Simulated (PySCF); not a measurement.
PySCF job for Al(H)(OH)2(OH2) (AlH₅O₃), SMILES O.[OH][AlH][OH] (of its parts, which are bonded in the computed structure), neutral, multiplicity 1, PBE/def2-TZVP. Geometry: B3LYP-D3(BJ)/def2-SVP. Other conformers were not sampled.

```python
import numpy as np
from pyscf import gto, scf, dft, lo
from pyscf.data import radii
from pyscf.prop.polarizability import rks as pol

mol = gto.M(
    atom='''
    Al    0.46445846    0.38118018   -0.00000000
    H     2.00024200    0.76347891    0.00000000
    O    -0.44282013    0.48403312    1.47991843
    H    -0.35432443    1.15284769    2.16218221
    O    -0.44282013    0.48403312   -1.47991842
    H    -0.35432443    1.15284770   -2.16218220
    O     0.09183603   -1.56996871   -0.00000000
    H    -0.48955966   -1.60464841   -0.78416917
    H    -0.48955967   -1.60464842    0.78416916
    ''',
    basis='def2-TZVP',
    charge=0,
    spin=0,
    symmetry=True,
    max_memory=1600,
    verbose=4,
)
mf = dft.RKS(mol, xc='pbe').density_fit(auxbasis='def2-universal-jkfit')
mf.grids.level = 3
mf.conv_tol = 1e-10
mf.max_cycle = 100
mf.kernel()
mf.analyze()

# [left out here: the lines that compute and print the populations, bond orders and multipoles]
```

It prints:

```
[...]
MO #66 (A" #25), energy= 0.990870097940039 occ= 0
MO #67 (A' #42), energy= 1.13516060559107 occ= 0
MO #68 (A' #43), energy= 1.25862739516528 occ= 0
MO #69 (A" #26), energy= 1.29116957751535 occ= 0
MO #70 (A' #44), energy= 1.41219030994718 occ= 0
MO #71 (A" #27), energy= 1.42603839943851 occ= 0
MO #72 (A" #28), energy= 1.44890121452104 occ= 0
MO #73 (A" #29), energy= 1.50413530717752 occ= 0
MO #74 (A' #45), energy= 1.50521494200817 occ= 0
MO #75 (A' #46), energy= 1.5600331985871 occ= 0
MO #76 (A' #47), energy= 1.6323468215961 occ= 0
MO #77 (A" #30), energy= 1.63858632762953 occ= 0
MO #78 (A" #31), energy= 1.65410700976298 occ= 0
MO #79 (A' #48), energy= 1.6613753113593 occ= 0
MO #80 (A' #49), energy= 1.74093905185447 occ= 0
MO #81 (A" #32), energy= 1.80451994733608 occ= 0
MO #82 (A' #50), energy= 1.81384338776783 occ= 0
MO #83 (A" #33), energy= 1.84229294074917 occ= 0
MO #84 (A' #51), energy= 1.89077768045411 occ= 0
MO #85 (A" #34), energy= 1.93909852220029 occ= 0
MO #86 (A' #52), energy= 1.96948310048086 occ= 0
MO #87 (A" #35), energy= 2.00963237795818 occ= 0
MO #88 (A' #53), energy= 2.01195270762322 occ= 0
MO #89 (A' #54), energy= 2.06914989396832 occ= 0
MO #90 (A" #36), energy= 2.07823534242264 occ= 0
MO #91 (A" #37), energy= 2.1519881692648 occ= 0
MO #92 (A' #55), energy= 2.17552996476851 occ= 0
MO #93 (A' #56), energy= 2.20500562129823 occ= 0
MO #94 (A' #57), energy= 2.22786474782236 occ= 0
MO #95 (A' #58), energy= 2.25450771239577 occ= 0
MO #96 (A" #38), energy= 2.32495012151959 occ= 0
MO #97 (A' #59), energy= 2.33873790526894 occ= 0
MO #98 (A" #39), energy= 2.35381107431789 occ= 0
MO #99 (A' #60), energy= 2.38881007182498 occ= 0
MO #100 (A" #40), energy= 2.42687076965194 occ= 0
MO #101 (A" #41), energy= 2.46869265348838 occ= 0
MO #102 (A' #61), energy= 2.51335737582114 occ= 0
MO #103 (A' #62), energy= 2.60461547931524 occ= 0
MO #104 (A' #63), energy= 2.65444013028359 occ= 0
MO #105 (A" #42), energy= 2.66761856222412 occ= 0
MO #106 (A' #64), energy= 2.69545971490047 occ= 0
MO #107 (A" #43), energy= 2.72352474674532 occ= 0
MO #108 (A' #65), energy= 2.7836361983757 occ= 0
MO #109 (A' #66), energy= 2.86258695046577 occ= 0
MO #110 (A" #44), energy= 2.91398149486216 occ= 0
MO #111 (A' #67), energy= 2.96874895980067 occ= 0
MO #112 (A' #68), energy= 3.16123673952242 occ= 0
MO #113 (A" #45), energy= 3.27522477636035 occ= 0
MO #114 (A' #69), energy= 3.52379467235738 occ= 0
MO #115 (A" #46), energy= 3.70827297169391 occ= 0
MO #116 (A' #70), energy= 3.74263888482185 occ= 0
MO #117 (A" #47), energy= 3.8697610145567 occ= 0
MO #118 (A' #71), energy= 4.92487367219048 occ= 0
MO #119 (A' #72), energy= 5.01684246424448 occ= 0
MO #120 (A" #48), energy= 5.01914227078584 occ= 0
MO #121 (A' #73), energy= 5.0290734293648 occ= 0
MO #122 (A" #49), energy= 5.04824778482151 occ= 0
MO #123 (A" #50), energy= 5.05430154514535 occ= 0
MO #124 (A' #74), energy= 5.0605283994652 occ= 0
MO #125 (A' #75), energy= 5.07442199161342 occ= 0
MO #126 (A" #51), energy= 5.09274339612912 occ= 0
MO #127 (A' #76), energy= 5.11121782095789 occ= 0
MO #128 (A' #77), energy= 5.20504779769746 occ= 0
MO #129 (A" #52), energy= 5.25146335513962 occ= 0
MO #130 (A" #53), energy= 5.28502953449168 occ= 0
MO #131 (A" #54), energy= 5.32453422572305 occ= 0
MO #132 (A' #78), energy= 5.34145763873689 occ= 0
MO #133 (A" #55), energy= 5.36966309457059 occ= 0
MO #134 (A' #79), energy= 5.37137470745691 occ= 0
MO #135 (A" #56), energy= 5.77197271093262 occ= 0
MO #136 (A' #80), energy= 6.05383258029855 occ= 0
MO #137 (A" #57), energy= 6.11602912922885 occ= 0
MO #138 (A' #81), energy= 6.14191373244429 occ= 0
MO #139 (A' #82), energy= 6.23516997761794 occ= 0
MO #140 (A" #58), energy= 6.2461258793672 occ= 0
MO #141 (A' #83), energy= 6.27375387602332 occ= 0
MO #142 (A" #59), energy= 6.28092725698956 occ= 0
MO #143 (A' #84), energy= 6.31027946826262 occ= 0
MO #144 (A' #85), energy= 6.3821006434403 occ= 0
MO #145 (A" #60), energy= 6.3986113673061 occ= 0
MO #146 (A' #86), energy= 6.45916868446488 occ= 0
MO #147 (A" #61), energy= 6.48795713458023 occ= 0
MO #148 (A' #87), energy= 6.59405189600281 occ= 0
MO #149 (A" #62), energy= 6.63811559405457 occ= 0
MO #150 (A' #88), energy= 6.75375899332425 occ= 0
MO #151 (A" #63), energy= 6.80147983010553 occ= 0
MO #152 (A' #89), energy= 6.8826796246357 occ= 0
MO #153 (A" #64), energy= 6.96318514403574 occ= 0
MO #154 (A' #90), energy= 8.05160910932166 occ= 0
MO #155 (A' #91), energy= 9.24728663100209 occ= 0
MO #156 (A' #92), energy= 9.29533218058587 occ= 0
MO #157 (A" #65), energy= 9.52852414623657 occ= 0
MO #158 (A' #93), energy= 42.9976277132381 occ= 0
MO #159 (A" #66), energy= 43.0335560894953 occ= 0
MO #160 (A' #94), energy= 43.0826152382057 occ= 0
 ** Mulliken pop on meta-lowdin orthogonal AOs  **
 ** Mulliken pop  **
pop of  0 Al 1s           1.99997
pop of  0 Al 2s           1.99940
pop of  0 Al 3s           0.75018
pop of  0 Al 4s           0.00409
pop of  0 Al 5s           0.00023
pop of  0 Al 2px          1.99975
pop of  0 Al 2py          1.99968
pop of  0 Al 2pz          1.99976
pop of  0 Al 3px          0.60340
pop of  0 Al 3py          0.31007
pop of  0 Al 3pz          0.34780
pop of  0 Al 4px          0.00946
pop of  0 Al 4py          0.00404
pop of  0 Al 4pz          0.00725
pop of  0 Al 5px          0.00056
pop of  0 Al 5py          0.00027
pop of  0 Al 5pz          0.00029
pop of  0 Al 6px          0.00037
pop of  0 Al 6py          0.00017
pop of  0 Al 6pz          0.00051
pop of  0 Al 3dxy         0.00558
pop of  0 Al 3dyz         0.01066
pop of  0 Al 3dz^2        0.01394
pop of  0 Al 3dxz         0.00884
pop of  0 Al 3dx2-y2      0.00786
pop of  0 Al 4dxy         0.00049
pop of  0 Al 4dyz         0.00106
pop of  0 Al 4dz^2        0.00158
pop of  0 Al 4dxz         0.00101
pop of  0 Al 4dx2-y2      0.00118
pop of  0 Al 4f-3         0.00052
pop of  0 Al 4f-2         0.00024
pop of  0 Al 4f-1         0.00075
pop of  0 Al 4f+0         0.00121
pop of  0 Al 4f+1         0.00075
pop of  0 Al 4f+2         0.00028
pop of  0 Al 4f+3         0.00082
pop of  1 H 1s            1.17573
pop of  1 H 2s            0.00210
pop of  1 H 3s            0.00182
pop of  1 H 2px           0.00285
pop of  1 H 2py           0.00025
pop of  1 H 2pz           0.00011
pop of  2 O 1s            1.99993
pop of  2 O 2s            1.63658
pop of  2 O 3s            0.00339
pop of  2 O 4s            0.00076
pop of  2 O 5s            0.00010
pop of  2 O 2px           1.85808
pop of  2 O 2py           1.68222
pop of  2 O 2pz           1.59519
pop of  2 O 3px           0.00727
pop of  2 O 3py           0.00501
pop of  2 O 3pz           0.00439
pop of  2 O 4px           0.00036
pop of  2 O 4py           0.00019
pop of  2 O 4pz           0.00072
pop of  2 O 3dxy          0.00112
pop of  2 O 3dyz          0.00233
pop of  2 O 3dz^2         0.00060
pop of  2 O 3dxz          0.00161
pop of  2 O 3dx2-y2       0.00151
pop of  2 O 4dxy          0.00012
pop of  2 O 4dyz          0.00012
pop of  2 O 4dz^2         0.00014
pop of  2 O 4dxz          0.00030
pop of  2 O 4dx2-y2       0.00011
pop of  2 O 4f-3          0.00003
pop of  2 O 4f-2          0.00010
pop of  2 O 4f-1          0.00032
pop of  2 O 4f+0          0.00013
pop of  2 O 4f+1          0.00015
pop of  2 O 4f+2          0.00031
pop of  2 O 4f+3          0.00002
pop of  3 H 1s            0.64281
pop of  3 H 2s            0.00591
pop of  3 H 3s            0.00610
pop of  3 H 2px           0.00169
pop of  3 H 2py           0.00126
pop of  3 H 2pz           0.00090
pop of  4 O 1s            1.99993
pop of  4 O 2s            1.63658
pop of  4 O 3s            0.00339
pop of  4 O 4s            0.00076
pop of  4 O 5s            0.00010
pop of  4 O 2px           1.85808
pop of  4 O 2py           1.68222
pop of  4 O 2pz           1.59519
pop of  4 O 3px           0.00727
pop of  4 O 3py           0.00501
pop of  4 O 3pz           0.00439
pop of  4 O 4px           0.00036
pop of  4 O 4py           0.00019
pop of  4 O 4pz           0.00072
pop of  4 O 3dxy          0.00112
pop of  4 O 3dyz          0.00233
pop of  4 O 3dz^2         0.00060
pop of  4 O 3dxz          0.00161
pop of  4 O 3dx2-y2       0.00151
pop of  4 O 4dxy          0.00012
pop of  4 O 4dyz          0.00012
pop of  4 O 4dz^2         0.00014
pop of  4 O 4dxz          0.00030
pop of  4 O 4dx2-y2       0.00011
pop of  4 O 4f-3          0.00003
pop of  4 O 4f-2          0.00010
pop of  4 O 4f-1          0.00032
pop of  4 O 4f+0          0.00013
pop of  4 O 4f+1          0.00015
pop of  4 O 4f+2          0.00031
pop of  4 O 4f+3          0.00002
pop of  5 H 1s            0.64281
pop of  5 H 2s            0.00591
pop of  5 H 3s            0.00610
pop of  5 H 2px           0.00169
pop of  5 H 2py           0.00126
pop of  5 H 2pz           0.00090
pop of  6 O 1s            1.99993
pop of  6 O 2s            1.61046
pop of  6 O 3s            0.00200
pop of  6 O 4s            0.00081
pop of  6 O 5s            0.00009
pop of  6 O 2px           1.66594
pop of  6 O 2py           1.86155
pop of  6 O 2pz           1.38920
pop of  6 O 3px           0.00152
pop of  6 O 3py           0.00341
pop of  6 O 3pz           0.00515
pop of  6 O 4px           0.00053
pop of  6 O 4py           0.00055
pop of  6 O 4pz           0.00039
pop of  6 O 3dxy          0.00158
pop of  6 O 3dyz          0.00043
pop of  6 O 3dz^2         0.00084
pop of  6 O 3dxz          0.00514
pop of  6 O 3dx2-y2       0.00304
pop of  6 O 4dxy          0.00011
pop of  6 O 4dyz          0.00014
pop of  6 O 4dz^2         0.00007
pop of  6 O 4dxz          0.00020
pop of  6 O 4dx2-y2       0.00023
pop of  6 O 4f-3          0.00002
pop of  6 O 4f-2          0.00002
pop of  6 O 4f-1          0.00004
pop of  6 O 4f+0          0.00006
pop of  6 O 4f+1          0.00060
pop of  6 O 4f+2          0.00012
pop of  6 O 4f+3          0.00007
pop of  7 H 1s            0.60632
pop of  7 H 2s            0.00675
pop of  7 H 3s            0.00648
pop of  7 H 2px           0.00082
pop of  7 H 2py           0.00131
pop of  7 H 2pz           0.00086
pop of  8 H 1s            0.60632
pop of  8 H 2s            0.00675
pop of  8 H 3s            0.00648
pop of  8 H 2px           0.00082
pop of  8 H 2py           0.00131
pop of  8 H 2pz           0.00086
 [note: PySCF takes these on meta-Lowdin orbitals]
 ** Mulliken atomic charges  **
charge of    0Al =      0.90596
charge of    1H =     -0.18287
charge of    2O =     -0.80322
charge of    3H =      0.34133
charge of    4O =     -0.80322
charge of    5H =      0.34133
charge of    6O =     -0.55422
charge of    7H =      0.37746
charge of    8H =      0.37746
Dipole moment(X, Y, Z, Debye): -1.02484, -0.77478, -0.00000
Mulliken charges [ 0.4265 -0.1312 -0.5904  0.2993 -0.5904  0.2993 -0.438   0.3624  0.3624] spin [0. 0. 0. 0. 0. 0. 0. 0. 0.]
lowdin charges [-0.3575 -0.1228 -0.1594  0.1652 -0.1594  0.1652  0.0426  0.213   0.213 ] spin [0. 0. 0. 0. 0. 0. 0. 0. 0.]
meta_lowdin charges [ 0.906  -0.1829 -0.8032  0.3413 -0.8032  0.3413 -0.5542  0.3775  0.3775] spin [0. 0. 0. 0. 0. 0. 0. 0. 0.]
IAO charges [ 1.0468 -0.2513 -0.8464  0.3588 -0.8464  0.3588 -0.6064  0.393   0.393 ] spin [0. 0. 0. 0. 0. 0. 0. 0. 0.]
bond order Al1-H2: Mayer 0.928, Wiberg (Lowdin) 0.926
bond order Al1-O3: Mayer 1.090, Wiberg (Lowdin) 1.609
bond order Al1-H4: Mayer 0.024, Wiberg (Lowdin) 0.103
bond order O3-H4: Mayer 0.898, Wiberg (Lowdin) 1.039
bond order Al1-O5: Mayer 1.090, Wiberg (Lowdin) 1.609
bond order Al1-H6: Mayer 0.024, Wiberg (Lowdin) 0.103
bond order O5-H6: Mayer 0.898, Wiberg (Lowdin) 1.039
bond order Al1-O7: Mayer 0.504, Wiberg (Lowdin) 0.840
bond order O7-H8: Mayer 0.839, Wiberg (Lowdin) 0.964
bond order O7-H9: Mayer 0.839, Wiberg (Lowdin) 0.964
dipole / D [-1.0248 -0.7748 -0.    ] traceless quadrupole (Buckingham) / D A [[-9.871   3.1178  0.    ]
 [ 3.1178  7.0422 -0.    ]
 [ 0.     -0.      2.8288]]
ESP charges [ 0.8897 -0.2902 -0.8341  0.41   -0.8341  0.41   -0.6127  0.4307  0.4307]
Isotropic polarizability 41.2085408396
Polarizability anisotropy 2.70887722531
 [note: PySCF takes this from the diagonal elements only; the xy element, 2.08 bohr^3 in this frame, is left out, so the rotation-invariant anisotropy is larger]
```

Self-consistency was reached.

Cost: roughly 30 core-seconds.
